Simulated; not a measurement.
Consider the formal exchange of groups at the Si–Br bond: `Cl[SiH2]Br` + `[AlH2][CH2][SiH3]` → `[SiH3][CH2][AlH][SiH2]Cl` + HBr.

Gas-phase electronic energies from the program, PBE0-D4/def2-TZVP geometries. CCSD(T)/CBS adds triple-zeta CCSD(T) − MP2 to the extrapolated MP2 energy (def2 sets, frozen cores). DFT in def2-TZVPP. B3LYP here is the variant with VWN-RPA as its local correlation; programs differ in this. For Br outer-core shells are correlated without core-valence functions, which leaves a few kJ/mol of doubt a bond. Scalar relativity is left out up to krypton. One conformer a species, not always the lowest. Close contacts that the SMILES don't draw, and that count in the energies: Cl···Al 2.50 Å in `[SiH3][CH2][AlH][SiH2]Cl`.

`Cl[SiH2]Br`:

```xyz
5

Cl    1.174    1.346    0.854
Si   -0.012   -0.130    0.092
Br   -0.841    0.479   -1.860
H    -1.134   -0.357    1.023
H     0.813   -1.337   -0.109
```

`[AlH2][CH2][SiH3]`:

```xyz
10

Al    1.199   -1.256   -0.454
C     0.552    0.552   -0.128
Si   -1.231    0.627    0.418
H     1.853   -2.088    0.730
H     1.057   -1.898   -1.899
H     1.159    1.026    0.652
H     0.645    1.148   -1.043
H    -1.420   -0.147    1.678
H    -2.115    0.019   -0.616
H    -1.700    2.018    0.662
```

`[SiH3][CH2][AlH][SiH2]Cl`:

```xyz
13

Si   -1.108    1.570    0.315
C     0.728    1.318    0.127
Al    1.352   -0.529    0.203
Si    0.118   -2.209   -0.993
Cl   -0.459   -1.995    1.121
H    -1.511    2.981    0.057
H    -1.852    0.708   -0.646
H    -1.550    1.213    1.691
H     1.026    1.716   -0.852
H     1.256    1.908    0.883
H     2.671   -1.015    0.930
H     0.489   -3.645   -1.109
H    -1.162   -2.021   -1.727
```

HBr:

Z-matrix (Å, degrees):
```
Br
H 1 1.420
```

Task: Is it downhill or uphill in electronic energy at CCSD(T)/CBS, and by how much? (Estimate.)

Result: The calculation gave: Uphill: ΔE = +91.8 kJ/mol.

Task: What do these levels give: B3LYP, SCS-MP2/def2-TZVPP, HF/def2-QZVPP, MP2/def2-QZVPP, SCS-MP2/def2-QZVPP, CCSD/CBS(def2)? (Best estimate.)

Result: the program gave: B3LYP 98.6, SCS-MP2/def2-TZVPP 100.4, HF/def2-QZVPP 129.7, MP2/def2-QZVPP 100.4, SCS-MP2/def2-QZVPP 103.9, CCSD/CBS(def2) 97.7 kJ/mol.

Largest T1 diagnostic among the species: 0.011.

From PBE to PBE0 (25 % exact exchange), in def2-TZVPP and without D4, ΔE moves by +8.5 kJ/mol. In def2-TZVPP, CCSD(T) changes the Hartree–Fock value by −42.4 kJ/mol (the triples alone add −5.9 kJ/mol) and MP2 changes it by −31.8 kJ/mol.

Wall times of runs on species here (2 to 13 atoms): PBE0-D4/def2-TZVPP single point (4 runs), 0.5 to 6.5 s each on 2 to 4 threads; CCSD(T)/def2-QZVPP single point, 6.5 s on 2 threads; MP2/def2-QZVPP single point (3 runs), 11 to 47 s each on 2 to 4 threads; PBE0-D4/def2-TZVP relaxation (4 runs), 2.5 to 87 s each on 2 to 4 threads; CCSD(T)/def2-TZVPP single point (4 runs), 0.89 s to 17 min each on 2 to 4 threads; PBE0-D4/def2-TZVP vibrational analysis (3 runs), 3.5 to 61 s each on 2 threads. They ran on various AMD EPYC, Arm Neoverse and Intel Xeon processors (where recorded). Some hosts were shared with other jobs. The program was a development build.
